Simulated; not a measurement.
Reactions of `N[Si]([SiH3])(Cl)O[SiH3]`.

Calculated with an electronic-structure code (gas phase, PBE0-D4/def2-TZVP geometries, no zero-point term in ΔE). CBS: MP2 limit from def2 TZ/QZ plus the TZ coupled-cluster correction, frozen cores. This one scheme is used for every species, atoms too. Functionals use def2-TZVPP. No spin–orbit coupling; open shells (•) take unrestricted orbitals. Spin–orbit coupling would lower the free atoms: a little for Cl, O, Si. Bonds to As are less sure, by a few kJ/mol each and by 10 to 20 or more in all where they break to atoms, as the def2 sets lack core-valence functions. Scalar relativity is left out up to krypton. Each species was taken in one conformer, which may not be the lowest.

| reaction | B2PLYP (eV) | PBE0-D4 (eV) | HF/CBS(def2) (eV) | PBE-D4 (eV) |
| --- | --- | --- | --- | --- |
| `N[Si]([SiH3])(Cl)O[SiH3]` → Cl• + 8 H• + N• + O• + 3 Si• | 48.10 | 48.24 | 36.06 | 48.71 |
| `N[Si]([SiH3])(Cl)O[SiH3]` + `C=C` → `C=C[Si](N)(Cl)O[SiH3]` + SiH₄ | -0.21 | -0.12 | -0.29 | -0.06 |
| `N[Si]([SiH3])(Cl)O[SiH3]` + NH₃ → `N[Si](N)([SiH3])Cl` + `O[SiH3]` | 0.61 | 0.58 | 0.69 | 0.55 |
| `N[Si]([SiH3])(Cl)O[SiH3]` + H₂ → `N[SiH]([SiH3])O[SiH3]` + HCl | 0.94 | 0.98 | 0.83 | 0.99 |
| `N[Si]([SiH3])(Cl)O[SiH3]` + `O[AsH2]` → `[SiH3]O[AsH2]` + `N[SiH](Cl)O[SiH3]` | -1.09 | -0.83 | -1.37 | -0.73 |
| `N[Si]([SiH3])(Cl)O[SiH3]` + `C[SiH2]O` → `C[SiH2]O[SiH3]` + `N[SiH](Cl)O[SiH3]` | -1.23 | -0.98 | -1.55 | -0.87 |
| `N[Si]([SiH3])(Cl)O[SiH3]` + H₂O → `N[Si](O)([SiH3])O[SiH3]` + HCl | -0.06 | 0.03 | -0.11 | 0.03 |
| `N[Si]([SiH3])(Cl)O[SiH3]` + `CC#CS[SiH3]` → `[SiH3]C#CS[SiH3]` + `CO[Si](N)([SiH3])Cl` | 1.38 | 1.37 | 1.51 | 1.29 |
| `N[Si]([SiH3])(Cl)O[SiH3]` + `O[SiH](O)C[SiH](O)Cl` → `N[Si](O)([SiH3])O[SiH3]` + `O[SiH](O)C[SiH](Cl)Cl` | 0.15 | 0.17 | 0.09 | 0.18 |
| `N[Si]([SiH3])(Cl)O[SiH3]` + `CO[SiH](C)C` → `CO[Si](N)([SiH3])Cl` + `C[SiH](C)O[SiH3]` | -0.07 | -0.06 | -0.08 | -0.05 |

Question: Give the CCSD(T)/CBS values in the same order. (Best estimate.)

Answer: the program gave: 49.00, -0.20, 0.63, 1.00, -1.03, -1.17, 0.00, 1.40, 0.15, -0.06 eV.

Largest T1 diagnostic: 0.013, for `[SiH3]C#CS[SiH3]`.

Wall times of runs on species here (2 to 15 atoms): PBE-D4/def2-TZVPP single point (24 runs), 0.1 to 14 s each on 2 to 4 threads, plus one NVIDIA H100 GPU for 9 of the runs; PBE0-D4/def2-TZVP relaxation (24 runs), 0.15 s to 2.7 min each on 2 to 4 threads, plus one NVIDIA H100 GPU for 9 of the runs. They ran on various AMD EPYC and Arm Neoverse processors (where recorded). Some hosts and some GPUs were shared, so the times are rough. The program was a development build.
